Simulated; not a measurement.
CH4BBrO can be A, `COBBr`, or B, `OCBBr`.

Calculated with an electronic-structure code (gas phase, PBE0-D4/def2-TZVP geometries, no zero-point term in ΔE). CCSD(T)/CBS is the MP2 limit (def2-TZVPP, def2-QZVPP) plus CCSD(T) − MP2 in def2-TZVPP, frozen cores. Functionals use def2-TZVPP. For Br outer-core shells are correlated without core-valence functions, which leaves a few kJ/mol of doubt a bond. Scalar relativity is left out up to krypton. Each species was taken in one conformer, which may not be the lowest.

(1) Which is lower in electronic energy at CCSD(T)/CBS, and by how much? (Estimate.)

(2) Give E(B) − E(A) in kJ/mol with ωB97M-V, MP2/def2-TZVPP, BLYP-D4, CCSD(T)/def2-TZVPP, PBE0-D4, PBE-D4, B2PLYP. (An estimate is asked.)

(3) Does the order hold for the free energy at 298.15 K (harmonic terms from PBE0-D4)? (Estimate.)

Largest T1 diagnostic: 0.011.

Results:

(1) The program gave: A, by 135.7 kJ/mol.

(2) The program gave: ωB97M-V 136.1, MP2/def2-TZVPP 140.5, BLYP-D4 138.6, CCSD(T)/def2-TZVPP 139.1, PBE0-D4 130.7, PBE-D4 128.7, B2PLYP 142.8. None reverses the order clearly.

(3) The program gave: Yes: G(B) − G(A) = +130.4 kJ/mol, for one conformer each.

At CCSD(T), def2-SVP lies +22.8 kJ/mol from the extrapolated value and def2-TZVPP +3.4 kJ/mol. In def2-TZVPP, CCSD(T) changes the Hartree–Fock value by −11.9 kJ/mol (the triples alone add −0.8 kJ/mol) and MP2 changes it by −10.6 kJ/mol.

Wall-clock times of runs on species here (8 atoms): BLYP-D4/def2-TZVPP single point (2 runs), 1 to 2.9 s each; CCSD(T)/def2-SVP single point (2 runs), 2.5 to 7 s each; MP2/def2-QZVPP single point (2 runs), 9 to 27 s each; PBE0-D4/def2-TZVP vibrational analysis (2 runs), 51 s to 2.4 min each. They ran on 2 threads of Arm Neoverse V1 (where recorded). Some hosts were shared, and the program was a development build.
